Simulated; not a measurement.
Reaction (ligand exchange at a B–N bond): `C[SiH2]B(N)F` + H₂S → `C[SiH2]B(F)S` + NH₃

Program: an electronic-structure code. Geometries: PBE0-D4/def2-TZVP. ΔE: electronic, gas phase. CBS: MP2 limit from def2 TZ/QZ plus the TZ coupled-cluster correction, frozen cores. This one scheme is used for every species. DFT in def2-TZVPP. B3LYP here is the variant with VWN-RPA as its local correlation; programs differ in this. HSE06 is defined as in plane-wave codes. One conformer a species, not always the lowest.

```tsv
level	ΔE (kJ/mol)	difference from CCSD(T)/CBS
LDA (SPW92)	52.0	4.2
PBE-D4	43.4	-4.4
revPBE-D4	40.7	-7.1
BLYP-D4	48.9	1.1
r2SCAN-D4	46.5	-1.3
B97M-V	45.6	-2.2
B3LYP-D4	52.3	4.5
r2SCANh-D4	47.8	0.0
r2SCAN0-D4	49.6	1.8
HSE06-D4	47.1	-0.7
BHLYP-D4	56.0	8.2
ωB97X-V	51.9	4.1
ωB97M-V	52.8	5.0
B2PLYP	53.6	5.8
PBE-QIDH	49.5	1.7
PBE	46.2	-1.6
revPBE	45.0	-2.8
BLYP	54.5	6.7
r2SCAN	47.1	-0.7
PBE0	49.8	2.0
B3LYP	57.0	9.2
r2SCANh	48.5	0.7
r2SCAN0	50.5	2.7
HSE06	49.6	1.8
BHLYP	60.9	13.1
CAM-B3LYP	61.4	13.6
LC-ωPBE	55.3	7.5
RPA@PBE/def2-TZVPP	50.1	2.3
HF/def2-SVP	73.2	25.4
MP2/def2-SVP	59.4	11.6
CCSD/def2-SVP	63.2	15.4
CCSD(T)/def2-SVP	60.4	12.6
HF/def2-TZVPP	64.8	17.0
MP2/def2-TZVPP	47.6	-0.2
HF/def2-QZVPP	65.1	17.3
MP2/def2-QZVPP	46.3	-1.5
SCS-MP2/def2-QZVPP	50.3	2.5
HF/CBS(def2)	65.2	17.4
MP2/CBS(def2)	45.1	-2.7
CCSD/CBS(def2)	51.6	3.8
CCSD(T)/CBS	47.8	0
```

Largest T1 diagnostic among the species: 0.013.

In def2-TZVPP, CCSD(T) changes the Hartree–Fock value by −14.6 kJ/mol (the triples alone add −3.8 kJ/mol) and MP2 changes it by −17.3 kJ/mol. From r2SCAN to r2SCAN0 (25 % exact exchange), in def2-TZVPP and without D4, ΔE moves by +3.3 kJ/mol. Leaving LDA and LC-ωPBE aside and taking each functional with its dispersion term where it has one, the values, not all of them listed here, spread over 17.8 kJ/mol, from revPBE-D4 to CAM-B3LYP-D4. LDA lies +5.8 kJ/mol from PBE without D4.

CCSD(T)/CBS has its own doubt, a few kJ/mol and more with outer-core shells, so smaller differences from it don't rank the levels.

Wall-clock times of runs on species here (3 to 12 atoms): revPBE-D4/def2-TZVPP single point (4 runs), 0.15 to 2.3 s each; CCSD(T)/def2-SVP single point (4 runs), 0.15 to 4.7 s each; wB97X-V/def2-TZVPP single point (4 runs), 0.45 to 9 s each; PBE0-D4/def2-TZVP vibrational analysis (4 runs), 2.9 s to 2.4 min each. They ran on 2 to 4 threads of various AMD EPYC, Arm Neoverse and Intel Xeon processors (where recorded). Some hosts were shared with other jobs. The program was a development build.
